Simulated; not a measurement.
Values are calculated unless marked as measured or tabulated.
Te8+, configuration [Ar] 3d10 4s2 4p(1/2: 1, 3/2: 4) 4d(3/2: 4, 5/2: 5) (not the ground configuration). Level of theory: Dirac Kohn-Sham, PBE, spin-unpolarised, spherical densities, finite nucleus; Fermi nuclear charge, rms radius 4.7423 fm (a radial shooting solver on a logarithmic mesh with Libxc functionals).

Normalised radial functions P(r) = r R(r) (large component), r in bohr:

| r | 4p1/2 |
|---|---|
| 0.001611 | 0.0056 |
| 0.001831 | 0.0067 |
| 0.002081 | 0.0079 |
| 0.002365 | 0.0094 |
| 0.002666 | 0.0112 |
| 0.00303 | 0.0134 |
| 0.003444 | 0.0161 |
| 0.003914 | 0.0194 |
| 0.004449 | 0.0235 |
| 0.005056 | 0.0284 |
| 0.005747 | 0.0344 |
| 0.006531 | 0.0417 |
| 0.007423 | 0.0506 |
| 0.008437 | 0.0613 |
| 0.009589 | 0.0743 |
| 0.0109 | 0.0897 |
| 0.01239 | 0.1081 |
| 0.01408 | 0.1298 |
| 0.016 | 0.1551 |
| 0.01819 | 0.1843 |
| 0.0205 | 0.2152 |
| 0.0233 | 0.2519 |
| 0.02649 | 0.2919 |
| 0.0301 | 0.3342 |
| 0.03421 | 0.3771 |
| 0.03889 | 0.4180 |
| 0.0442 | 0.4537 |
| 0.05023 | 0.4796 |
| 0.05709 | 0.4904 |
| 0.06489 | 0.4802 |
| 0.07375 | 0.4428 |
| 0.08382 | 0.3730 |
| 0.09526 | 0.2676 |
| 0.1083 | 0.1269 |
| 0.1231 | -0.0439 |
| 0.1399 | -0.2332 |
| 0.1577 | -0.4112 |
| 0.1792 | -0.5791 |
| 0.2037 | -0.6972 |
| 0.2315 | -0.7383 |
| 0.2631 | -0.6810 |
| 0.2991 | -0.5160 |
| 0.3399 | -0.2504 |
| 0.3863 | 0.0901 |
| 0.4391 | 0.4630 |
| 0.499 | 0.8163 |
| 0.5672 | 1.0989 |
| 0.6446 | 1.2700 |
| 0.7326 | 1.3103 |
| 0.8327 | 1.2265 |
| 0.9464 | 1.0488 |
| 1.076 | 0.8206 |
| 1.213 | 0.6003 |
| 1.378 | 0.3919 |
| 1.567 | 0.2309 |
| 1.78 | 0.1215 |
| 2.024 | 0.0563 |
| 2.3 | 0.0226 |
| 2.614 | 0.0077 |
| 2.971 | 0.0022 |

4p1/2: eigenvalue -242.46 eV, 2 radial nodes at r = 0.119, 0.374 bohr, <r> = 0.782 bohr, 90 % of the charge inside 1.14 bohr.

Time and hardware: the calculation behind this took 0.14 s on one thread (processor not recorded).
